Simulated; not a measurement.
CH7AlOSi. The species carries charge 0 and has multiplicity 1. The bonds changed during the relaxation, so this is another structure than the one it started from.

Cartesian coordinates in Å:
```
O -0.984 -0.060 -0.729
C 0.410 0.254 -1.078
Si 1.185 0.426 0.690
Al -1.027 -0.517 1.215
H -1.489 -0.426 -1.462
H 0.829 -0.585 -1.637
H 0.409 1.147 -1.704
H 1.546 1.857 0.902
H 2.459 -0.349 0.701
H -1.147 -2.108 1.248
H -2.191 0.360 1.855
```

(1) Give the diagnostics of a CCSD(T)/def2-TZVPP run (frozen core). (Best estimate.)

Answers

(1) The program gave: T1 = 0.0118, largest single amplitude 0.014, largest double 0.033, (T) share of the correlation energy 3.5 %, 9 CCSD cycles. The RHF solution is stable towards an unrestricted one. T1 lies under the customary mark of 0.02 for closed shells.
